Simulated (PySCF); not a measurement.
Al(H)2(F)(AsH3) (AlAsFH5), SMILES [AsH3].[AlH2][F] (of its parts, which are bonded in the computed structure), neutral, multiplicity 1.

Coordinates come from a B3LYP-D3(BJ)/def2-SVP optimisation.

Computed with M06-2X/def2-TZVPD in PySCF.

Symmetry labels are those of the subgroup Cs that the program uses (full group Cs).

Computed valence orbital energies around the gap with their symmetry:
| orbital | symmetry | energy (eV) |
|---|---|---|
| HOMO−7 | A' | -14.48 |
| HOMO−6 | A' | -13.11 |
| HOMO−5 | A" | -12.99 |
| HOMO−4 | A" | -12.77 |
| HOMO−3 | A' | -12.76 |
| HOMO−2 | A' | -11.86 |
| HOMO−1 | A' | -9.77 |
| HOMO | A" | -9.23 |
| LUMO | A' | -0.11 |
| LUMO+1 | A' | 0.13 |
| LUMO+2 | A" | 0.29 |
| LUMO+3 | A' | 0.57 |
